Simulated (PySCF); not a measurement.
Cost against size for one kind of job: PBE0-D3(BJ)/def2-SVP geometry optimisation, gas phase in PySCF; work: geometry optimisation from a GFN2-xTB start. Hardware: an Arm Neoverse V1 with one thread, no GPU (shared host). The host was shared with other jobs, so the times are rough.

| species (SMILES) | atoms | electrons | basis functions | SCF cycles | gradient evaluations | wall time |
| --- | --- | --- | --- | --- | --- | --- |
| [H][Cu]<-[PH3] | 6 | 48 | 69 | 26 | 4 | 8.4 s |
| [CH3][AlH][Br] | 7 | 58 | 84 | 41 | 7 | 16 s |
| [F][V]([Cl])([Cl])[Cl] (doublet state) | 5 | 83 | 99 | 117 | 8 | 72 s |
| CB(C)N(C)C | 18 | 48 | 144 | 25 | 4 | 31 s |
| CNBC(C)C | 18 | 48 | 144 | 55 | 9 | 68 s |
| CCB(N)CC | 18 | 48 | 144 | 77 | 13 | ? |
| [BH3-][N@@H+](C)C1CC1 | 18 | 48 | 144 | 24 | 4 | 32 s |

Task: Estimate the withheld figures.

Result: `CCB(N)CC`: 1.7 min.

Task: With all rows, how does the wall time grow with the number of basis functions N?

Result: A straight line through log(time) against log(N) has slope 2.1 between N = 69 and 144, and the rows scatter about it by a factor of about 2.0 (standard error of the fit). This is a fit to these rows, whose iteration counts differ, not the method's formal scaling.

Task: Which species took longest, and how many times the shortest run?

Result: `CCB(N)CC`, at 1.7 min: about 12 times the shortest (8.4 s).
